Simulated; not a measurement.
The rhodium ion Rh4+, configuration [Ar] 3d10 4s2 4p4 4d5 5p2 (not the ground configuration). All-electron calculation, scalar-relativistic Kohn-Sham, BLYP, spin-unpolarised, spherical densities, finite nucleus; Fermi nuclear charge, rms radius 4.4945 fm. Program: a radial shooting solver on a logarithmic mesh with Libxc functionals.

Unscreened Slater integrals over Kohn-Sham orbitals (hartree).

| integral | value |
|---|---|
| F0(5p,5p) | 0.36821 |
| F2(5p,5p) | 0.20043 |
| F0(5p,4d) | 0.44847 |
| F2(5p,4d) | 0.14913 |
| G1(5p,4d) | 0.052347 |
| G3(5p,4d) | 0.049049 |
| F0(5p,4p) | 0.46020 |
| F2(5p,4p) | 0.12840 |
| G0(5p,4p) | 0.027204 |
| G2(5p,4p) | 0.035805 |
| F0(5p,4s) | 0.46470 |
| G1(5p,4s) | 0.037885 |
| F0(4d,4d) | 0.73818 |
| F2(4d,4d) | 0.37764 |
| F4(4d,4d) | 0.25112 |
| F0(4d,4p) | 0.79887 |
| F2(4d,4p) | 0.40606 |
| G1(4d,4p) | 0.51395 |
| G3(4d,4p) | 0.31825 |
| F0(4d,4s) | 0.82222 |
| G2(4d,4s) | 0.38578 |
| F0(4p,4p) | 0.87878 |
| F2(4p,4p) | 0.46397 |
| F0(4p,4s) | 0.91074 |
| G1(4p,4s) | 0.62094 |
| F0(4s,4s) | 0.94716 |

Derived for the open shells (J is the average intra-shell exchange parameter used in DFT+U). 4p: J = F2/5 = 0.09279 hartree. 4d: Racah B = F2/49 - 5 F4/441 = 0.004860 hartree, C = 35 F4/441 = 0.01993 hartree, C/B = 4.10, F4/F2 = 0.665, J = (F2 + F4)/14 = 0.04491 hartree. 5p: J = F2/5 = 0.04009 hartree.

The calculation behind this took 0.12 s on one thread (processor not recorded).
